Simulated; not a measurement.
Consider the redistribution: `[CH3][AlH][SiH2][AlH2]` + `[CH3][Al]([NH2])[Br]` → `[CH3][AlH][SiH2]Br` + `[CH3][Al]([NH2])[AlH2]`.

Program: an electronic-structure code. Geometries: PBE0-D4/def2-TZVP. ΔE: electronic, gas phase. CBS: MP2 limit from def2 TZ/QZ plus the TZ coupled-cluster correction, frozen cores. For Br outer-core shells are correlated without core-valence functions, which leaves a few kJ/mol of doubt a bond. Scalar relativity is left out up to krypton. One conformer a species, not always the lowest. Close contacts that the SMILES don't draw, and that count in the energies: Br···Al 2.67 Å in `[CH3][AlH][SiH2]Br`.

```json
{"species": "`[CH3][AlH][SiH2][AlH2]`", "HF/def2-QZVPP energy (Eh)": "-815.33574"}
{"species": "`[CH3][Al]([NH2])[Br]`", "HF/def2-QZVPP energy (Eh)": "-2909.80332"}
{"species": "`[CH3][AlH][SiH2]Br`", "HF/def2-QZVPP energy (Eh)": "-3144.76763"}
{"species": "`[CH3][Al]([NH2])[AlH2]`", "HF/def2-QZVPP energy (Eh)": "-580.32902"}
```

Task: Work out ΔE.

Result: ΔE = (-3144.76763) + (-580.32902) − (-815.33574) − (-2909.80332) = 0.04241 Eh = +1.15 eV. CCSD(T)/CBS gives +1.00 eV.

Largest T1 diagnostic among the species: 0.013.

From PBE to PBE0 (25 % exact exchange), in def2-TZVPP and without D4, ΔE moves by +0.06 eV. In def2-TZVPP, CCSD(T) changes the Hartree–Fock value by −0.15 eV (the triples alone add −0.02 eV) and MP2 changes it by −0.13 eV.

Wall-clock times of runs on species here (9 to 12 atoms): PBE0-D4/def2-TZVPP single point (4 runs), 1.4 to 6 s each; MP2/def2-QZVPP single point (4 runs), 10 to 38 s each; PBE0-D4/def2-TZVP vibrational analysis (2 runs), 62 s to 2.6 min each; CCSD(T)/def2-TZVPP single point (4 runs), 25 s to 6.6 min each. They ran on 2 to 4 threads of Arm Neoverse N1 or Arm Neoverse V2 (where recorded). Some hosts were shared, and the program was a development build.
